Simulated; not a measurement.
Reactions of `CCBCC`.

Gas-phase electronic energies from the program, PBE0-D4/def2-TZVP geometries. CBS: MP2 limit from def2 TZ/QZ plus the TZ coupled-cluster correction, frozen cores. This one scheme is used for every species. One conformer a species, not always the lowest.

Q: Order these by ΔE at CCSD(T)/CBS, lowest first. (An estimate is asked.)
A. `CCBCC` + CH₃NH₂ → `CCBNC` + `CC`
B. `CCBCC` + `BNB` → `BBCC` + `BNCC`
C. `CCBCC` + `C=[CH][AlH][CH3]` → `C=[CH][Al]([CH3])[CH3]` + `CBCC`
D. `CCBCC` + CH₃SH → `CCBSC` + `CC`
E. `CCBCC` + NH₃ → `CCBCN` + CH₄
F. `CCBCC` + `C#CCCS` → `C#CCBCC` + `CCCS`
G. `CCBCC` → `BC(C)(C)C`

A: A (-36.8 kcal/mol), D (-24.8 kcal/mol), C (-13.1 kcal/mol), F (-2.0 kcal/mol), E (+7.5 kcal/mol), G (+9.7 kcal/mol), B (+41.4 kcal/mol).

Largest T1 diagnostic: 0.012, for `CCBSC`.

Wall-clock times of runs on species here: PBE0-D4/def2-TZVP vibrational analysis (14 runs), 1.7 s to 6.5 min each. They ran on 2 to 4 threads of various AMD EPYC, Arm Neoverse and Intel Xeon processors (where recorded). Some shared hosts; development build.
